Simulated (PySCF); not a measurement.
The vertical singlet excitations below were computed for one of the candidates. Method: TDDFT CAM-B3LYP/def2-SVPD, vertical, gas phase, core orbitals frozen in the response in PySCF 2.14.0, density-fitted response routines. Geometries: PBE0-D3(BJ)/def2-SVP, one conformer each.

```tsv
state	λ (nm)	f
S1	272.7	0.0037
S2	230.2	0.0082
S3	201.8	0.0021
S4	194.7	0.016
S5	189.1	0.054
S6	181.9	0.166
S7	176.1	0.016
S8	173.6	0.035
S9	170.7	0.0024
S10	167.7	0.0066
```

Question: Which structure fits?
A. `COB(OC)[SiH2][SiH3]`
B. `C=CO[SiH2]B(C)C`
C. `O=C1CCCCO1`
D. `CC[Si@@H]1CC[SiH2]O1`

Answer: B. Its S1, at 4.55 eV, is the lowest among the candidates; the nearest of the others has S1 at 5.66 eV. S1 is HOMO→LUMO (54%), HOMO-1→LUMO (44%). Löwdin shares by element: HOMO carbon 55% or more, oxygen 24%, silicon 4% (atoms not listed hold the other 18%); LUMO boron 41%, carbon 22% or more, silicon 16% (atoms not listed hold the other 22%). At the same level the other candidates give, for their lowest levels:
- `O=C1CCCCO1`: 219 nm (f 0.001); 164 nm (f 0.036); 161 nm (f 0.082); 154 nm (f 0.007); 148 nm (f 0.040); T1 5.16 eV; HOMO -9.24, LUMO 0.86 eV
- `CC[Si@@H]1CC[SiH2]O1`: 169 nm (f 0.001); 165 nm (f 0.005); 162 nm (f 0.000); 160 nm (f 0.022); 157 nm (f 0.002); T1 7.02 eV; HOMO -9.37, LUMO 1.19 eV
- `COB(OC)[SiH2][SiH3]`: 196 nm (f 0.002); 172 nm (f 0.022); 171 nm (f 0.010); 166 nm (f 0.182); 164 nm (f 0.027); T1 5.52 eV; HOMO -9.01, LUMO 0.89 eV

Conformer computed: `[CH2:1]=[CH:2][O:3][SiH2:4][B:5]([CH3:6])[CH3:7]`: C1–C2–O3–Si4 6°, C2–O3–Si4–B5 65°, O3–Si4–B5–C6 15°.
Triplets come from the Tamm–Dancoff approximation.


Cost: 4 timed runs behind this (TDDFT CAM-B3LYP/def2-SVPD; inputs of 15 to 19 atoms) needed 1.8 to 5.7 min of wall time each, on one thread of Arm Neoverse V2 (where recorded). Some hosts were shared, so the times are rough.
